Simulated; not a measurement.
Species: P. Configuration: [Ne] 3s2 3p3. Method: non-relativistic Kohn-Sham, BLYP, spin-polarised, spherical densities, point nucleus; open shells are filled with parallel spins first; computed with a radial shooting solver on a logarithmic mesh with Libxc functionals.

Local quantities along the radius. ELF = 1/(1 + alpha^2) is the electron localisation function; alpha = (tau - tau_W)/tau_unif compares the Pauli kinetic energy density with that of the uniform gas (summed over spins).

| r (bohr) | ELF | alpha |
|---|---|---|
| 0.006253 | 1.000 | 0.01025 |
| 0.008077 | 1.000 | 0.01104 |
| 0.01035 | 1.000 | 0.01211 |
| 0.01337 | 1.000 | 0.01369 |
| 0.01713 | 1.000 | 0.01597 |
| 0.02196 | 1.000 | 0.01948 |
| 0.02836 | 0.999 | 0.02537 |
| 0.03635 | 0.999 | 0.03531 |
| 0.04658 | 0.997 | 0.05396 |
| 0.06016 | 0.991 | 0.09440 |
| 0.0771 | 0.966 | 0.1863 |
| 0.0988 | 0.850 | 0.4197 |
| 0.1276 | 0.495 | 1.010 |
| 0.1635 | 0.236 | 1.801 |
| 0.2113 | 0.277 | 1.614 |
| 0.2707 | 0.568 | 0.8727 |
| 0.3469 | 0.797 | 0.5048 |
| 0.4481 | 0.864 | 0.3963 |
| 0.5743 | 0.827 | 0.4576 |
| 0.7359 | 0.525 | 0.9520 |
| 0.9506 | 0.109 | 2.854 |
| 1.218 | 0.223 | 1.868 |
| 1.561 | 0.780 | 0.5304 |
| 2.016 | 0.888 | 0.3552 |
| 2.584 | 0.844 | 0.4294 |
| 3.338 | 0.683 | 0.6818 |
| 4.277 | 0.368 | 1.310 |
| 5.481 | 0.092 | 3.140 |
| 7.08 | 0.009 | 10.43 |
| 9.073 | 0.000 | 49.34 |

On this mesh the ELF has minima near r = 0.19, 1.1 bohr, which separate the shells, and maxima near 0.45 (0.86), 2.0 (0.89).

Self-consistent cycle (total energy in hartree, residual of the potential): 1: -341.196785, 1e+00; 2: -341.245442, 8e-01; 3: -341.277546, 4e-02; 4: -341.277876, 8e-03; 5: -341.277880, 2e-03; 6: -341.277881, 8e-04; 7: -341.277881, 2e-05; 8: -341.277881, 2e-06; 9: -341.277881, 1e-06; 10: -341.277881, 6e-07; 11: -341.277881, 2e-07; 12: -341.277881, 2e-09.

The calculation behind this took 0.11 s (wall time) on one thread of Intel Xeon Platinum 8375C. The host was shared with other jobs, which can slow a run.
